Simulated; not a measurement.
Reaction (redistribution): `[SiH3][GeH]([Cl])[BH]Cl` + `C[CH2][ZnH]` → `Cl[BH][ZnH]` + `C[CH2][GeH]([SiH3])[Cl]`

Isolated molecules relaxed with PBE0-D4/def2-TZVP; ΔE leaves out vibrations. CCSD(T)/CBS adds triple-zeta CCSD(T) − MP2 to the extrapolated MP2 energy (def2 sets, frozen cores). Functionals use def2-TZVPP. B3LYP here is the variant with VWN-RPA as its local correlation; programs differ in this. For Ge outer-core shells are correlated without core-valence functions, which leaves a few kJ/mol of doubt a bond. Scalar relativity is left out up to krypton. Each species was taken in one conformer, which may not be the lowest.

`[SiH3][GeH]([Cl])[BH]Cl`:

Cartesian coordinates in Å:
```
Si -1.656 -0.458 -0.511
Ge 0.243 0.787 0.227
Cl 0.822 2.022 -1.465
B 1.834 -0.397 0.789
Cl 3.248 -0.521 -0.191
H -2.719 0.481 -0.948
H -1.250 -1.329 -1.643
H -2.159 -1.302 0.606
H -0.153 1.767 1.349
H 1.791 -1.050 1.787
```

`C[CH2][ZnH]`:

Cartesian coordinates in Å:
```
C -0.275 0.283 -1.069
C -0.480 -0.021 0.415
Zn 1.137 -0.491 1.409
H 0.406 1.125 -1.224
H -1.217 0.540 -1.567
H 0.147 -0.569 -1.607
H -1.196 -0.843 0.534
H -0.940 0.840 0.914
H 2.416 -0.864 2.195
```

`Cl[BH][ZnH]`:

```xyz
5

Cl   -1.556   -0.996    1.197
B    -0.789   -0.209   -0.169
Zn    1.189    0.420   -0.019
H    -1.512   -0.098   -1.117
H     2.667    0.883    0.108
```

`C[CH2][GeH]([SiH3])[Cl]`:

Z-matrix (Å, degrees):
```
C
C 1 1.520
H 1 1.092 2 111.2
H 1 1.093 2 111.1 3 -119.9
H 1 1.093 2 111.7 3 120.1
Ge 2 1.957 1 113.4 3 -58.3
H 2 1.095 1 111.4 3 -179.0
H 2 1.093 1 111.2 3 61.9
Cl 6 2.180 2 106.3 1 61.3
Si 6 2.385 2 115.0 1 -54.6
H 6 1.542 2 111.3 1 175.4
H 10 1.488 6 109.8 2 -63.3
H 10 1.485 6 109.6 2 176.7
H 10 1.485 6 109.4 2 56.4
```

```csv
level,ΔE (kJ/mol),difference from CCSD(T)/CBS
PBE-D4,0.8,5.9
r2SCAN-D4,-0.2,4.9
PBE0-D4,-2.9,2.2
B3LYP-D4,-3.2,1.9
ωB97X-V,-7.1,-2.0
ωB97M-V,-7.0,-1.9
B2PLYP,-2.3,2.8
PBE,2.2,7.3
r2SCAN,0.4,5.5
PBE0,-1.6,3.5
B3LYP,-1.1,4.0
HF/def2-TZVPP,-13.7,-8.6
MP2/def2-TZVPP,-2.9,2.2
SCS-MP2/def2-TZVPP,-5.2,-0.1
CCSD/def2-TZVPP,-6.9,-1.8
CCSD(T)/def2-TZVPP,-5.5,-0.4
HF/def2-QZVPP,-13.8,-8.7
MP2/def2-QZVPP,-2.6,2.5
SCS-MP2/def2-QZVPP,-5.4,-0.3
HF/CBS(def2),-13.8,-8.7
MP2/CBS(def2),-2.4,2.7
CCSD/CBS(def2),-6.4,-1.3
CCSD(T)/CBS,-5.1,0
```

Largest T1 diagnostic among the species: 0.015.

From PBE to PBE0 (25 % exact exchange), in def2-TZVPP and without D4, ΔE moves by −3.8 kJ/mol. In def2-TZVPP, CCSD(T) changes the Hartree–Fock value by +8.2 kJ/mol (the triples alone add +1.4 kJ/mol) and MP2 changes it by +10.8 kJ/mol.

CCSD(T)/CBS has its own doubt, a few kJ/mol and more with outer-core shells, so smaller differences from it don't rank the levels.

Wall times of runs on species here (5 to 14 atoms): PBE-D4/def2-TZVPP single point (4 runs), 1.8 to 8 s each on 2 to 4 threads, plus one NVIDIA H100 GPU for one of the runs; CCSD(T)/def2-TZVPP single point (2 runs), 3.5 to 4.5 s each on one NVIDIA H100 GPU, with 2 threads; B97M-V/def2-TZVPP single point (3 runs), 6.5 to 25 s each on 2 to 4 threads; PBE0-D4/def2-TZVP vibrational analysis (2 runs), 56 to 71 s each on 2 to 4 threads. They ran on various AMD EPYC and Arm Neoverse processors (where recorded). Some hosts and some GPUs were shared, so the times are rough. The program was a development build.
